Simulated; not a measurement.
Reactions of `F[CH2][GeH]1[O][SiH2]1`.

Computed with an electronic-structure code on PBE0-D4/def2-TZVP structures; ΔE is electronic, products minus reactants. CCSD(T)/CBS is the MP2 limit (def2-TZVPP, def2-QZVPP) plus CCSD(T) − MP2 in def2-TZVPP, frozen cores. This one scheme is used for every species, atoms too. Functionals use def2-TZVPP. Open shells (•) are unrestricted, without spin–orbit coupling. Spin–orbit coupling would lower the free atoms: a little for C, F, O, Si; clearly for Ge. For Ge outer-core shells are correlated without core-valence functions, so the limit isn't a true one: a few kJ/mol of doubt a bond, and 10 to 20 or more in all where bonds break to atoms. Scalar relativity is left out up to krypton. Each species was taken in one conformer, which may not be the lowest.

```json
{"reaction": "`F[CH2][GeH]1[O][SiH2]1` → C• + F• + Ge• + 5 H• + O• + Si•", "PBE-D4 (eV)": "35.31", "ωB97M-V (eV)": "34.65", "PBE0-D4 (eV)": "34.46"}
{"reaction": "`F[CH2][GeH]1[O][SiH2]1` → `[CH2]` (triplet) + `[F][GeH]1[O][SiH2]1`", "PBE-D4 (eV)": "3.21", "ωB97M-V (eV)": "3.09", "PBE0-D4 (eV)": "3.09"}
{"reaction": "`F[CH2][GeH]1[O][SiH2]1` → `[CH]F` + `[O]1[SiH2][GeH2]1`", "PBE-D4 (eV)": "4.06", "ωB97M-V (eV)": "3.84", "PBE0-D4 (eV)": "4.11"}
{"reaction": "`F[CH2][GeH]1[O][SiH2]1` + CH₄ → `[CH3][GeH]1[O][SiH2]1` + `CF`", "PBE-D4 (eV)": "-0.09", "ωB97M-V (eV)": "-0.13", "PBE0-D4 (eV)": "-0.14"}
{"reaction": "`F[CH2][GeH]1[O][SiH2]1` + `O[SiH3]` → `FCO[SiH3]` + `[O]1[SiH2][GeH2]1`", "PBE-D4 (eV)": "0.24", "ωB97M-V (eV)": "0.20", "PBE0-D4 (eV)": "0.21"}
{"reaction": "`F[CH2][GeH]1[O][SiH2]1` + H₂ → `[O]1[SiH2][GeH2]1` + `CF`", "PBE-D4 (eV)": "-0.39", "ωB97M-V (eV)": "-0.47", "PBE0-D4 (eV)": "-0.47"}
{"reaction": "`F[CH2][GeH]1[O][SiH2]1` → `O=[C]([SiH3])[GeH2][F]`", "PBE-D4 (eV)": "0.15", "ωB97M-V (eV)": "0.10", "PBE0-D4 (eV)": "0.20"}
{"reaction": "`F[CH2][GeH]1[O][SiH2]1` + H₂ → `[CH3][GeH]1[O][SiH2]1` + H–F", "PBE-D4 (eV)": "-1.28", "ωB97M-V (eV)": "-1.35", "PBE0-D4 (eV)": "-1.39"}
{"reaction": "`F[CH2][GeH]1[O][SiH2]1` + H–F → `[F][GeH]1[O][SiH2]1` + `CF`", "PBE-D4 (eV)": "-0.86", "ωB97M-V (eV)": "-0.95", "PBE0-D4 (eV)": "-0.86"}
{"reaction": "`F[CH2][GeH]1[O][SiH2]1` → `FC1[O][GeH2][SiH2]1`", "PBE-D4 (eV)": "0.38", "ωB97M-V (eV)": "0.39", "PBE0-D4 (eV)": "0.35"}
```

Give the CCSD(T)/CBS values in the same order. (Estimate.)

Computed: 34.85, 3.06, 3.88, -0.17, 0.26, -0.46, 0.17, -1.47, -0.86, 0.49 eV.

Largest T1 diagnostic: 0.018, for `[CH]F`.

Wall times of runs on species here (2 to 10 atoms): PBE-D4/def2-TZVPP single point (14 runs), 0.1 to 3.2 s each; B97M-V/def2-TZVPP single point (11 runs), 0.15 to 11 s each; wB97M-V/def2-TZVPP single point (14 runs), 0.15 to 16 s each; PBE0-D4/def2-TZVP vibrational analysis (11 runs), 0.15 s to 2 min each; PBE0-D4/def2-TZVP relaxation (14 runs), 0.15 s to 1.9 min each; CCSD(T)/def2-TZVPP single point (14 runs), 0.1 s to 5.1 min each. They ran on 2 to 4 threads of various AMD EPYC, Arm Neoverse and Intel Xeon processors (where recorded). Some hosts were shared, and the program was a development build.
